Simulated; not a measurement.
Values are calculated unless marked as measured or tabulated.
Species: Fr35+. Configuration: [Kr] 4d10 4f6 (the NIST ground configuration). Level of theory: scalar-relativistic Kohn-Sham, LDA (Slater exchange, VWN5 correlation), spin-polarised, spherical densities, finite nucleus; open shells are filled with parallel spins first (spin-orbit coupling, left out, can overturn this in heavy ions); Fermi nuclear charge, rms radius 5.6951 fm (a radial shooting solver on a logarithmic mesh with Libxc functionals).

X-ray form factor f0, the Fourier transform of the density (f0(0) = 52):

sin(theta)/lambda (1/angstrom)  f0 (electrons)
0.05                                    51.927
0.1                                     51.710
0.15                                    51.350
0.2                                     50.854
0.25                                    50.225
0.3                                     49.474
0.4                                     47.637
0.5                                     45.427
0.6                                     42.942
0.8                                     37.545
1                                       32.181
1.25                                    26.323
1.5                                     21.828
2                                       16.474

The run behind this took 0.21 s (wall time) on one thread (processor not recorded).
